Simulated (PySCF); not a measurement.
Input for PySCF:
```python
from pyscf import gto, scf, dft

mol = gto.M(
    atom='''
O    -0.00874070    1.09829644    0.01643599
H    -0.94458229    1.33506531    0.00439258
Cl    0.08020222   -1.10348115   -0.01532166
''',
    basis='def2-svp',
    verbose=4,
)

mf = dft.RKS(mol)
mf.xc = 'm062x'
mf.kernel()
mf.analyze()
```

**Question.** What HOMO energy does M062X/def2-SVP in PySCF give?

**Answer.** -10.51 eV

**Question.** Give the total energy at the level M062X/def2-SVP.

**Answer.** -535.6364 Eh

**Question.** Estimate the HOMO-LUMO gap that M062X/def2-SVP returns for this input.

**Answer.** 6.46 eV
